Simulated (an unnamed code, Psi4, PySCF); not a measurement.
mesitylene (C9H12), singlet, geometry from GFN2-xTB. Base run: HF/STO-3G run with PySCF.

Here is a job for PySCF.
```python
from pyscf import gto, scf

mol = gto.M(
    atom='''
C    -2.43977067   -1.55518866   -0.09872202
C    -1.17708094   -0.74857989   -0.03460150
C    -1.22028180    0.63706331   -0.09221986
C    -0.05733351    1.39342561   -0.05578182
C    -0.12133910    2.89132726   -0.09203453
C     1.16335745    0.74088573    0.04109994
C     1.23408869   -0.64376726    0.10028694
C     2.56139362   -1.33719340    0.18111157
C     0.05665165   -1.37684850    0.06069939
H    -2.33594721   -2.48355683    0.45850631
H    -3.28028452   -0.99393173    0.30309087
H    -2.66752655   -1.80829222   -1.13496674
H    -2.17658974    1.13653249   -0.16531012
H    -0.21466574    3.28448071    0.92109888
H    -0.98249537    3.22945622   -0.66408556
H     0.78140926    3.30815393   -0.53277160
H     2.07519379    1.32131061    0.07255664
H     3.29708597   -0.71106919    0.68081977
H     2.47529639   -2.27892706    0.71853165
H     2.92943154   -1.55453573   -0.82240369
H     0.10097980   -2.45636624    0.10590487
''',
    basis='sto-3g',
    verbose=4,
)

mf = scf.RHF(mol)
mf.kernel()
```

The same geometry, method and basis name were run in the unnamed code and Psi4 and PySCF, at each program's defaults and at the settings that a row names. The base is PySCF at its defaults. Differences at the defaults can come from grids, fitting, cores and function types together.

```json
[
 {"code and settings": "PySCF, defaults (exact integrals, spherical functions)", "ΔE vs base (mEh)": "0.000", "basis functions": "57", "E (Eh)": "-343.64224", "SCF cycles": "9", "dipole (D)": "0.03"},
 {"code and settings": "Psi4, defaults (density fitting with its default set, spherical functions)", "ΔE vs base (mEh)": "-1.050", "basis functions": "57", "E (Eh)": "-343.64329", "SCF cycles": "7", "dipole (D)": "0.03"},
 {"code and settings": "unnamed code, defaults (factorised integrals, spherical functions)", "ΔE vs base (mEh)": "(withheld)", "basis functions": "57", "E (Eh)": "(withheld)", "SCF cycles": "-", "dipole (D)": "-"},
 {"code and settings": "PySCF, density fitting with def2-universal-jkfit", "ΔE vs base (mEh)": "-1.050", "basis functions": "57", "E (Eh)": "-343.64329", "SCF cycles": "9", "dipole (D)": "0.03"},
 {"code and settings": "Psi4, exact integrals, spherical functions", "ΔE vs base (mEh)": "0.000", "basis functions": "57", "E (Eh)": "-343.64224", "SCF cycles": "10", "dipole (D)": "0.03"},
 {"code and settings": "unnamed code, high accuracy", "ΔE vs base (mEh)": "0.000", "basis functions": "57", "E (Eh)": "-343.64224", "SCF cycles": "-", "dipole (D)": "-"}
]
```

**Question.** Complete the blanks.

**Answer.** 
- unnamed code, defaults (factorised integrals, spherical functions), ΔE vs base (mEh): 0.076
- unnamed code, defaults (factorised integrals, spherical functions), E (Eh): -343.64216
